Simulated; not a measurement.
Species: U2+. Configuration: [Xe] 4f14 5d10 5f4 6s1 6p6 7p1 (not the ground configuration). Calculated with a radial shooting solver on a logarithmic mesh with Libxc functionals: scalar-relativistic Kohn-Sham, LDA (Slater exchange, Perdew-Wang correlation), spin-unpolarised, spherical densities, point nucleus.

Local quantities along the radius. ELF = 1/(1 + alpha^2) is the electron localisation function; alpha = (tau - tau_W)/tau_unif compares the Pauli kinetic energy density with that of the uniform gas; r v_xc is r times the local exchange-correlation potential (hartree bohr); 4 pi r^2 rho is in e/bohr. tau is taken from the large components.

r (bohr)    ELF    alpha   r v_xc  4 pi r^2 rho
0.001679  0.999  0.02772  -0.1756         42.18
0.00233   0.999  0.03587  -0.2211         60.63
0.003209  0.998  0.04982  -0.2727         82.53
0.004419  0.994  0.07640  -0.3295         105.7
0.006086  0.983   0.1328  -0.3876         124.7
0.008381  0.934   0.2666  -0.4407         132.9
0.01154   0.737   0.5973  -0.4837         127.3
0.01589   0.410    1.198  -0.5243         117.3
0.02189   0.359    1.335  -0.5948         124.1
0.03039   0.614   0.7927  -0.7186         157.2
0.04185   0.744   0.5871  -0.8384         180.7
0.05763   0.539   0.9247  -0.8975         160.1
0.07936   0.360    1.334  -0.9661         144.0
0.1093    0.646   0.7401   -1.141         171.3
0.1505    0.614   0.7928   -1.215         148.7
0.2073    0.309    1.495   -1.213         106.1
0.2854    0.670   0.7018   -1.429         124.8
0.3962    0.593   0.8278   -1.421         86.47
0.5456    0.319    1.461   -1.274         43.59
0.7514    0.652   0.7301   -1.341         35.87
1.035     0.434    1.142   -1.248         19.98
1.425     0.404    1.214   -1.157         10.82
1.962     0.529   0.9429   -1.062         5.585
2.703     0.131    2.578  -0.8108         1.548
3.722     0.034    5.314  -0.6445        0.4746
5.167     0.166    2.245  -0.5883        0.2250
7.115     0.045    4.613  -0.3941       0.03825
9.798     0.001    34.31  -0.1605      0.001318

On this mesh the ELF has minima near r = 0.019, 0.079, 0.21, 0.55, 1.2, 3.7 bohr, which separate the shells, and maxima near 0.042 (0.74), 0.13 (0.71), 0.34 (0.71), 0.75 (0.65), 2.0 (0.53), 5.2 (0.17).

Time and hardware: the calculation behind this needed 0.21 s of wall time on one thread of Arm Neoverse V2. The host was shared with other jobs.
